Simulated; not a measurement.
These are PBE-D3(BJ)/def2-SVP // B3LYP-D3(BJ)/def2-SVP values and carry that method's errors. Isolated molecules, 0 K electronic values unless said otherwise. One relaxed conformer stands for a flexible species; it need not be the lowest.  In the def2 sets, heavy atoms carry core potentials.

Reference species: adamantane-like cage (HSn)3(but-3-enylSn)O6 (neutral, multiplicity 1).

| Property | Result |
|---|---|
| LUMO | -2.58 eV |
| HOMO–LUMO gap | 3.73 eV |
| HOMO | -6.31 eV |

Changed species: adamantane-like cage (HSn)3(cyclopentylSn)O6 (Y = cyclopentyl; the reference has Y = but-3-enyl).

Task: Predict the effect on the LUMO, HOMO–LUMO gap and HOMO.

Result: the LUMO rises by 0.08 eV, to -2.50 eV; the HOMO–LUMO gap hardly moves; the HOMO rises by 0.07 eV, to -6.24 eV.
